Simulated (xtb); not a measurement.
xtb input:

```bash
xtb mol.xyz --gfn 2 --ohess tight --chrg 0 --uhf 1
```
mol.xyz:
```
13

C      2.10949359    -0.00330732     0.03654093
C      0.81980791    -0.69429085     0.19942868
B     -0.57862531    -0.00085356    -0.03918500
N     -1.76496412    -0.80905596     0.10233183
N     -0.68274343     1.36741196    -0.34706596
H      2.72197743    -0.50818825    -0.66615922
H      2.05092682     0.99497006    -0.13440416
H      2.67414923    -0.18171391     0.97384027
H      0.79603770    -1.73554603     0.39242480
H     -1.76320192    -1.74610230     0.31957806
H     -2.68239339    -0.39819036    -0.00291906
H      0.14830037     1.94741959    -0.40545551
H     -1.57314668     1.87146556    -0.45778034
```

Problem. Which total energy does the run end on?

Solution. -15.40500 Eh (GFN2-xTB).
